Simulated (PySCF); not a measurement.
# Computed vibrations of [Tl(CN)2]+

[Tl(CN)2]+ (singlet). PySCF 2.14.0, RKS PBE0, Tl def2-SVP with ECP60, C def2-SVP, N def2-SVP; non-relativistic Hamiltonian with scalar-relativistic core potentials where named; density fitting; no spin-orbit coupling. Central differences of gradients.

```xyz
5

Tl    0.0000    0.0000    0.0000
C     2.0262    0.0000    0.0000
N     3.1865    0.0000    0.0000
C    -2.0262    0.0000    0.0000
N    -3.1865    0.0000    0.0000
```

Run from Python with OMP_NUM_THREADS=2. Where DIIS fails, smearing, a level shift and second-order steps follow.
It took 11 s on 2 threads of Arm Neoverse V2 (shared host).

Question: What are the harmonic wavenumbers and infrared intensities?

Answer: Modes are labelled in D∞h; negative numbers are unstable modes, those under 60 cm⁻¹ near the noise; a finer grid moves soft modes by up to 10 cm⁻¹.
```
cm⁻¹  km/mol  symmetry
  70     6.0        πu
  70     6.0        πu
 219     0.0        πg
 219     0.0        πg
 305     2.1        πu
 305     2.1        πu
 426     0.0       σg+
 501    37.1       σu+
2343     0.0       σg+
2347   248.4       σu+
```

Question: Is this a minimum?

Answer: Yes. Ideal gas at 298.15 K and 1 bar: S = 320.0 J/(mol K), Cp = 85.8 J/(mol K), H − H(0 K) = 19.1 kJ/mol (rigid rotor, harmonic modes, spin degeneracy alone).
